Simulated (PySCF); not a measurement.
Identify the unknown among the candidates.

All candidates are C7H10OSi.

* NMR, other nuclei: isotropic shieldings of nuclei other than C and H, by class: 261 (1 O), 502 (1 Si) ppm [GIAO HF/pcSseg-1]
* Valence photoelectron: vertical ionisation energy: 7.86 eV [ΔSCF wB97X-D/def2-SVPD]
* Polarisability: 120.2 au [wB97X-D/def2-SVPD]
* Dipole: 3.72 D [wB97X-D/def2-SVPD]
* 1H NMR: chemical shifts (computed TMS as zero) by class: 6.82 (1 H), 4.29 (1 H), 3.57 (1 H), 3.42 (3 H), 2.23 (1 H), 0.88 (1 H), 0.61 (1 H), 0.39 (1 H) ppm [GIAO HF/pcSseg-1]
* Triplet: lowest triplet excitation (Tamm–Dancoff): 3.77 eV [TDA wB97X-D/def2-SVPD]
* 13C NMR: chemical shifts (computed TMS as zero) by class: 173.7 (1 C), 92.4 (1 C), 90.5 (1 C), 72.3 (1 C), 53.6 (1 C), 0.5 (1 C), -11.8 (1 C) ppm [GIAO HF/pcSseg-1]
* Rotational structure: rotational constants A, B, C: 3.272, 0.622, 0.549 GHz [PBE0-D3(BJ)/def2-SVP]

Gas-phase values; electronic properties from PySCF, density fitting. Levels stand in brackets. Geometry: PBE0-D3(BJ)/def2-SVP, one conformer, isolated molecule. NMR values are class means; diastereotopic atoms form classes of their own.

Question: Which candidate is it?
A. `C#C[SiH2]O/C=C\CC=C`
B. `C#C[C@@H]1C[Si@@H]1/C=C\OC`
C. `C#C[C@@H]1C[Si@H]1/C=C/OC`
D. `[SiH3]OCc1ccccc1`
E. `Cc1ccc(O[SiH3])cc1`

Answer: B. It is `C#C[C@@H]1C[Si@@H]1/C=C\OC`. Numbering: `[CH:1]#[C:2][C@@H:3]1[CH2:4][Si@@H:5]1/[CH:6]=[CH:7]\[O:8][CH3:9]`. Its formula, C7H10OSi, gives 4 degrees of unsaturation: 1 ring and 3 π bonds in the structure found. 7 carbons fall into 7 classes; from least to most shielded: vinylic carbon bearing oxygen [C7] (173.7 ppm), alkene CH carbon [C6] (92.4 ppm), alkyne carbon [C2] (90.5 ppm), terminal alkyne carbon [C1] (72.3 ppm), methoxy carbon [C9] (53.6 ppm), ring sp3 carbon bound to silicon [C4] (0.5 ppm), ring sp3 carbon bound to silicon [C3] (-11.8 ppm). Hydrogen classes from least to most shielded: 1 H on a vinylic carbon bearing oxygen, C7 (6.82 ppm), 1 H on an alkene CH carbon, C6 (4.29 ppm), 1 H on an SiH silicon, Si5 (3.57 ppm), 3 H on a methoxy carbon, C9 (3.42 ppm), 1 H on a terminal alkyne carbon, C1 (2.23 ppm), 1 H on an sp3 carbon bound to silicon, C3 (0.88 ppm), 1 H on an sp3 carbon bound to silicon, C4 (0.61 ppm), 1 H on an sp3 carbon bound to silicon, C4 (0.39 ppm). The other shieldings belong to: 261 ppm, ether oxygen [O8]; 502 ppm, SiH silicon [Si5]. The first electron is taken from the HOMO, whose largest Löwdin shares are 0.18 on an sp3 carbon bound to silicon, 0.15 on the SiH silicon, 0.15 on the terminal alkyne carbon and 0.12 on an sp3 carbon bound to silicon. The optimised geometry has point group C1 and is an asymmetric top.

The others, at the same levels:
- `Cc1ccc(O[SiH3])cc1` fails: it has 5 carbon classes against 7; its computed 13C shifts are 161.4 (1 C), 139.1 (2 C), 135.6 (1 C), 122.5 (2 C), 20.1 (1 C) ppm, 1H shifts are 7.40 (2 H), 6.98 (2 H), 4.56 (3 H), 2.38 (3 H) ppm and vertical ionisation energy is 8.18 eV (against 7.86 eV).
- `C#C[C@@H]1C[Si@H]1/C=C/OC` fails: its computed 13C shifts are 171.9 (1 C), 89.6 (1 C), 81.8 (1 C), 72.2 (1 C), 49.8 (1 C), -2.6 (1 C), -7.2 (1 C) ppm, vertical ionisation energy is 8.03 eV (against 7.86 eV) and lowest triplet excitation (Tamm–Dancoff) is 4.17 eV (against 3.77 eV).
- `C#C[SiH2]O/C=C\CC=C` fails: its computed 13C shifts are 148.8 (1 C), 144.5 (1 C), 121.1 (1 C), 117.7 (1 C), 110.9 (1 C), 83.1 (1 C), 27.8 (1 C) ppm, 1H shifts are 6.41 (1 H), 5.87 (1 H), 5.30 (1 H), 5.14 (1 H), 4.58 (1 H), 4.40 (2 H), 2.93 (1 H), 2.80 (2 H) ppm and vertical ionisation energy is 8.56 eV (against 7.86 eV).
- `[SiH3]OCc1ccccc1` fails: it has 5 carbon classes against 7; its computed 13C shifts are 147.0 (1 C), 136.3 (2 C), 135.6 (1 C), 135.6 (2 C), 62.9 (1 C) ppm, 1H shifts are 7.65 (2 H), 7.58 (2 H), 7.48 (1 H), 4.56 (2 H), 4.06 (3 H) ppm and vertical ionisation energy is 9.06 eV (against 7.86 eV).

Each candidate is one conformer, not necessarily the lowest. Dipoles, sizes and rotational constants follow the conformer. The torsions of the flexible species, by atom-mapped SMILES:
- `[CH:1]#[C:2][C@@H:3]1[CH2:4][Si@@H:5]1/[CH:6]=[CH:7]\[O:8][CH3:9]`: C4–Si5–C6–C7 135°, C6–C7–O8–C9 175°
- `[CH3:1][c:2]1[cH:3][cH:4][c:5]([O:6][SiH3:7])[cH:8][cH:9]1`: C4–C5–O6–Si7 180°
- `[CH:1]#[C:2][C@@H:3]1[CH2:4][Si@H:5]1/[CH:6]=[CH:7]/[O:8][CH3:9]`: C4–Si5–C6–C7 -23°, C6–C7–O8–C9 0°
- `[CH:1]#[C:2][SiH2:3][O:4]/[CH:5]=[CH:6]\[CH2:7][CH:8]=[CH2:9]`: C2–Si3–O4–C5 -46°, Si3–O4–C5–C6 -161°, C5–C6–C7–C8 -115°, C6–C7–C8–C9 -119°
- `[SiH3:1][O:2][CH2:3][c:4]1[cH:5][cH:6][cH:7][cH:8][cH:9]1`: Si1–O2–C3–C4 -65°, O2–C3–C4–C5 -44°

Wall-clock times with 19 atoms in the input: HF/pcSseg-1 NMR shielding (5 runs), 34 to 38 s each; PBE0-D3(BJ)/def2-SVP geometry optimisation, 4 min; TDDFT wB97X-D/def2-SVPD (5 runs), 6.7 to 13 min each. They ran on one thread of AMD EPYC or Arm Neoverse N1. The times give a sense of scale, and aren't a controlled comparison. The hosts were shared, so the times are rough.
